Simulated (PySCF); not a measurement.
Several species in one continuum solvent.

Level: PBE0/pcSseg-1 in PySCF, non-relativistic, each on one gas-phase PBE0-D3(BJ)/def2-SVP geometry that isn't relaxed in the solvent. The solvent is an IEF-PCM continuum (cavity from Bondi-type radii × 1.2). Only the electrostatic response of the medium enters.

Problem. Order them by E(solvent) − E(gas) in acetone (ε = 20.49), most negative first (kcal/mol).
A. `[CH3:1][C@H:2]([F:3])[CH2:4][CH2:5][CH2:6][CH:7]([F:8])[F:9]` with C1–C2–C4–C5 179°, C2–C4–C5–C6 -177°, C4–C5–C6–C7 -179°, C5–C6–C7–F8 180°
B. `[CH3:1][C@H:2]([CH:3]([F:4])[F:5])[C@@H:6]([CH3:7])[CH2:8][F:9]` with C1–C2–C3–F4 59°, C1–C2–C6–C7 -77°, C2–C6–C8–F9 52°
C. `S(F)(=O)F`
D. `[CH3:1][C:2]([CH3:3])([CH2:4][F:5])[CH2:6][CH:7]([F:8])[F:9]` with C1–C2–C4–F5 -177°, C1–C2–C6–C7 -179°, C2–C6–C7–F8 -67°
E. `[CH3:1][CH2:2][CH2:3][C@@H:4]([CH3:5])[C:6]([F:7])([F:8])[F:9]` with C1–C2–C3–C4 176°, C2–C3–C4–C5 66°
F. `[CH3:1][C:2]([F:3])([F:4])[C:5]([CH3:6])([CH3:7])[CH2:8][F:9]` with C1–C2–C5–C6 61°, C2–C5–C8–F9 180°
G. `[CH3:1][CH2:2][CH2:3][CH2:4][CH2:5][C:6]([F:7])([F:8])[F:9]` with C1–C2–C3–C4 179°, C2–C3–C4–C5 180°, C3–C4–C5–C6 178° (1,1,1-trifluorohexane)

Solution. A (-5.2), D (-4.7), B (-4.3), F (-3.8), C (-3.4), G (-2.6), E (-2.3).

| SMILES | charge | ΔE (kcal/mol) | polarisation term (kcal/mol) | HOMO shift (eV) | dipole gas (D) | dipole solvent (D) | atoms |
| --- | --- | --- | --- | --- | --- | --- | --- |
| C[C@H](F)CCCC(F)F | 0 | -5.2 | -5.8 | +0.21 | 2.25 | 2.60 | 20 |
| CC(C)(CF)CC(F)F | 0 | -4.7 | -5.4 | +0.19 | 3.36 | 4.15 | 20 |
| C[C@H](C(F)F)[C@@H](C)CF | 0 | -4.3 | -4.8 | +0.13 | 3.20 | 3.91 | 20 |
| CC(F)(F)C(C)(C)CF | 0 | -3.8 | -4.2 | +0.11 | 2.18 | 2.73 | 20 |
| O=S(F)F | 0 | -3.4 | -3.8 | +0.17 | 1.88 | 2.23 | 4 |
| CCCCCC(F)(F)F | 0 | -2.6 | -2.8 | +0.35 | 2.46 | 2.77 | 20 |
| CCC[C@@H](C)C(F)(F)F | 0 | -2.3 | -2.6 | +0.31 | 2.42 | 2.84 | 20 |

Over the 7 neutral species the correlation coefficient of ΔE with the squared gas-phase dipole is -0.38. The polarisation term is half the interaction of the solute with the induced surface charges.

Cost: 14 timed runs behind this (PBE0/pcSseg-1 NMR shielding; inputs of 4 to 20 atoms) took 2.8 to 80 s of wall time each (median 39 s), on one thread of various AMD EPYC, Arm Neoverse and Intel Xeon processors. The hosts were shared with other jobs.
